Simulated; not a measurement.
Born–Oppenheimer molecular dynamics of H5NOSeSi (9 atoms, charge 0, multiplicity 1). It starts at the highest image of a converged band. Of that band: Neighbouring images differ by up to 1.5 eV, so the band resolves the path poorly. A vibrational analysis at the climbing image gives one clearly imaginary mode, 1324i cm⁻¹: a first-order saddle point.

Method: RKS PBE/def2-SVP.

```
ensemble                      : NVE (velocity Verlet)
time step                     : 0.5 fs
steps asked                   : 200
starting velocities drawn for : 100 K
seed                          : 8019
```

Frames 5 fs apart, positions in Å.

Velocities at 40.0 fs (Å/ps):

```
N -7.11 3.73 8.74
Si 11.39 -2.22 -8.65
O -7.69 0.65 -1.78
Se -1.13 0.36 1.31
H 1.29 0.35 3.49
H -8.03 10.98 -0.77
H -0.36 -67.04 10.96
H -10.96 21.63 28.17
H 9.84 5.56 3.67
```

```xyz
9
Properties=species:S:1:pos:R:3 time_fs=40.0 energy_less_start_eV=-0.715 T=887
N -0.720 1.389 0.416
Si 0.660 -0.212 -1.001
O 1.483 -0.398 0.542
Se -1.115 -1.936 -0.914
H -0.018 1.094 1.143
H -1.573 0.868 0.110
H -0.780 2.444 0.500
H 2.459 -0.353 0.471
H -1.290 -2.632 0.345
9
Properties=species:S:1:pos:R:3 time_fs=45.0 energy_less_start_eV=-0.864 T=1052
N -0.744 1.387 0.454
Si 0.716 -0.224 -1.040
O 1.443 -0.396 0.529
Se -1.120 -1.933 -0.909
H -0.136 1.006 1.141
H -1.585 0.913 0.217
H -0.844 2.434 0.521
H 2.405 -0.234 0.599
H -1.208 -2.604 0.449
9
Properties=species:S:1:pos:R:3 time_fs=50.0 energy_less_start_eV=-0.833 T=1017
N -0.756 1.390 0.471
Si 0.767 -0.239 -1.070
O 1.402 -0.396 0.513
Se -1.124 -1.929 -0.905
H -0.287 0.834 1.268
H -1.699 0.885 0.415
H -0.907 2.408 0.535
H 2.313 -0.100 0.682
H -1.051 -2.482 0.509
9
Properties=species:S:1:pos:R:3 time_fs=55.0 energy_less_start_eV=-0.798 T=981
N -0.776 1.358 0.482
Si 0.808 -0.256 -1.093
O 1.365 -0.402 0.498
Se -1.127 -1.923 -0.899
H -0.442 0.940 1.312
H -1.702 0.987 0.555
H -0.929 2.411 0.679
H 2.206 0.052 0.722
H -0.839 -2.273 0.488
9
Properties=species:S:1:pos:R:3 time_fs=60.0 energy_less_start_eV=-0.615 T=777
N -0.804 1.333 0.490
Si 0.837 -0.275 -1.113
O 1.335 -0.413 0.489
Se -1.127 -1.915 -0.896
H -0.392 1.055 1.474
H -1.849 1.055 0.543
H -0.890 2.335 0.789
H 2.065 0.189 0.714
H -0.596 -2.065 0.533
9
Properties=species:S:1:pos:R:3 time_fs=65.0 energy_less_start_eV=-0.598 T=760
N -0.841 1.315 0.526
Si 0.853 -0.298 -1.134
O 1.315 -0.429 0.488
Se -1.123 -1.905 -0.891
H -0.434 1.024 1.368
H -1.799 1.079 0.502
H -0.839 2.368 0.724
H 1.937 0.308 0.693
H -0.437 -1.866 0.449
9
Properties=species:S:1:pos:R:3 time_fs=70.0 energy_less_start_eV=-0.454 T=599
N -0.866 1.326 0.550
Si 0.854 -0.323 -1.155
O 1.306 -0.446 0.494
Se -1.115 -1.893 -0.885
H -0.446 0.776 1.405
H -1.891 0.994 0.480
H -0.830 2.361 0.566
H 1.816 0.362 0.683
H -0.374 -1.722 0.346
9
Properties=species:S:1:pos:R:3 time_fs=75.0 energy_less_start_eV=-0.321 T=454
N -0.899 1.315 0.576
Si 0.842 -0.350 -1.175
O 1.304 -0.464 0.499
Se -1.104 -1.879 -0.882
H -0.527 0.767 1.264
H -1.810 0.992 0.439
H -0.806 2.365 0.506
H 1.750 0.386 0.715
H -0.348 -1.656 0.421
9
Properties=species:S:1:pos:R:3 time_fs=80.0 energy_less_start_eV=-0.498 T=649
N -0.930 1.312 0.570
Si 0.819 -0.380 -1.190
O 1.307 -0.479 0.499
Se -1.089 -1.863 -0.878
H -0.419 0.766 1.381
H -1.928 0.991 0.323
H -0.787 2.302 0.609
H 1.730 0.357 0.768
H -0.472 -1.698 0.471
9
Properties=species:S:1:pos:R:3 time_fs=85.0 energy_less_start_eV=-0.590 T=751
N -0.953 1.291 0.557
Si 0.789 -0.409 -1.196
O 1.311 -0.496 0.490
Se -1.072 -1.846 -0.875
H -0.523 0.886 1.317
H -1.872 1.056 0.321
H -0.830 2.336 0.786
H 1.772 0.306 0.802
H -0.684 -1.810 0.542
9
Properties=species:S:1:pos:R:3 time_fs=90.0 energy_less_start_eV=-0.702 T=875
N -0.953 1.306 0.530
Si 0.756 -0.435 -1.190
O 1.313 -0.515 0.470
Se -1.054 -1.830 -0.872
H -0.629 0.730 1.440
H -2.002 1.040 0.379
H -0.988 2.261 0.842
H 1.863 0.235 0.774
H -0.908 -1.944 0.658
9
Properties=species:S:1:pos:R:3 time_fs=95.0 energy_less_start_eV=-0.540 T=696
N -0.959 1.304 0.515
Si 0.725 -0.458 -1.173
O 1.313 -0.535 0.443
Se -1.037 -1.815 -0.868
H -0.846 0.706 1.276
H -1.919 1.042 0.459
H -1.151 2.285 0.927
H 1.974 0.142 0.670
H -1.126 -2.057 0.599
```

Of the whole run (100 fs, mean temperature of the second half 736 K): The conserved energy stayed within 0.67 meV per atom of its start (net change 0.023 meV per atom), so the integration is sound. The system heated up, since it started high on the potential surface and ran downhill. A run of 0.1 ps of so small a system gives no equilibrium averages. The orbitals stay closed-shell, which can raise the energy where a bond breaks towards radicals; this wasn't checked here.

The run took 5.5 min on 2 threads of Arm Neoverse V1 (shared host), peak memory 0.16 GiB.
